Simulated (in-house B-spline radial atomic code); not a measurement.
A calculation on Pa2+: its settings, and results tabulated from the run. Method: Dirac-Kohn-Sham LDA PW92, spherical fractional occupations, Fermi nucleus of rms radius 5.69952 fm. Calculated with a B-spline radial code for spherical atoms.

Command:
```bash
python run_scf.py task.json out
```
Settings (nuclear radius in fm, mass in u):
```
Z                91
configuration    [Rn] 5f2 6d1
hamiltonian      dirac
method           lda,pw
spin_polarised   False
nucleus          fermi
rms_radius       5.69952
atomic_mass      231.03588
speed_of_light   137.035999084
```

Output (hartree, bohr):
```
 radial grid: 80 intervals, B-splines of order 8, outer radius 60 bohr

 iter        energy (Eh)    residual
    1      -27265.967094    1.46e+00
    2      -27269.931849    2.70e-01
    3      -27271.813836    6.23e-02
    4      -27271.960961    2.13e-02
    5      -27271.971071    9.87e-03
    6      -27271.974328    2.28e-03
    7      -27271.974468    9.50e-04
    8      -27271.974508    1.35e-04
    9      -27271.974509    5.88e-06
   10      -27271.974509    1.09e-07

 total energy                    -27271.97451
 kinetic                           33151.3917
 electron-nucleus                 -70128.8175
 Hartree                           10160.1614
 exchange-correlation               -454.7101

 first-order corrections (not in the total)
   Gaunt                            40.3914
   retardation                      -4.2667
   frequency dependence             -0.9395
   self-energy                      32.3061
   Uehling                          -7.9253
   Wichmann-Kroll                    0.4165
   recoil                            0.0370

 orbital      occ     eigenvalue          <r>       <r^2>       <1/r>       r_max    small
 1s1/2      2.000     -4136.4590    0.0138907 0.000270606     120.003    0.008297  1.24e-01
 2s1/2      2.000      -769.8350    0.0575365  0.00399242     30.2787     0.04942  2.92e-02
 2p1/2      2.000      -743.0222    0.0466204  0.00275312     30.2688     0.03533  2.93e-02
 2p3/2      4.000      -609.9450    0.0567061  0.00391913     22.4963     0.04414  2.49e-02
 3s1/2      2.000      -193.9173     0.149753   0.0258214     11.0323      0.1394  9.99e-03
 3p1/2      2.000      -181.5319     0.140668   0.0231926     10.9524       0.129  9.96e-03
 3p3/2      4.000      -150.9675     0.158852   0.0293359     8.89842      0.1466  8.66e-03
 3d3/2      4.000      -130.9145     0.137037   0.0220386     8.80453      0.1127  8.55e-03
 3d5/2      6.000      -124.6701     0.142423   0.0236765     8.38495      0.1174  8.23e-03
 4s1/2      2.000       -49.3436     0.326037    0.120162     4.72938      0.3104  3.61e-03
 4p1/2      2.000       -43.7514     0.324356    0.119894     4.62432      0.3063  3.51e-03
 4p3/2      4.000       -35.8191     0.360816    0.147902     3.91357      0.3406  3.01e-03
 4d3/2      4.000       -26.7895     0.358037    0.147792     3.73433      0.3285  2.80e-03
 4d5/2      6.000       -25.3254     0.369038     0.15677     3.58646      0.3384  2.68e-03
 5s1/2      2.000       -11.2389     0.682674    0.521248     2.09209      0.6472  1.15e-03
 5p1/2      2.000        -9.0784     0.711112    0.568125      1.9814      0.6665  1.06e-03
 5p3/2      4.000        -7.2202     0.790996    0.702512     1.71826       0.739  8.84e-04
 4f5/2      6.000       -13.4573     0.359705    0.151864     3.31535      0.2884  2.34e-03
 4f7/2      8.000       -13.0798     0.365177    0.156374      3.2599      0.2927  2.29e-03
 5d3/2      4.000        -4.0438     0.891533    0.903383     1.49276      0.8027  6.94e-04
 5d5/2      6.000        -3.7700     0.920289    0.962623     1.43753       0.827  6.56e-04
 6s1/2      2.000        -2.1494       1.5102     2.54695    0.880828       1.385  2.78e-04
 6p1/2      2.000        -1.5285      1.68835     3.20073    0.779381       1.513  2.21e-04
 6p3/2      4.000        -1.2226      1.91749     4.12876    0.672366       1.708  1.72e-04
 5f5/2      0.857        -0.5731      1.52342     2.86819    0.881085       1.103  2.68e-04
 5f7/2      1.143        -0.5464      1.56729     3.04427    0.857358       1.126  2.56e-04
 6d3/2      0.400        -0.5361      2.74172     8.57385    0.461468       2.305  8.10e-05
 6d5/2      0.600        -0.5123      2.84392     9.21671     0.44334       2.396  7.51e-05
```

Cost of the run: 4.8 s on 1 thread of Arm Neoverse N1, on a shared host.

For the Dirac Hamiltonian the kinetic term is c α·p + (β - 1)c².
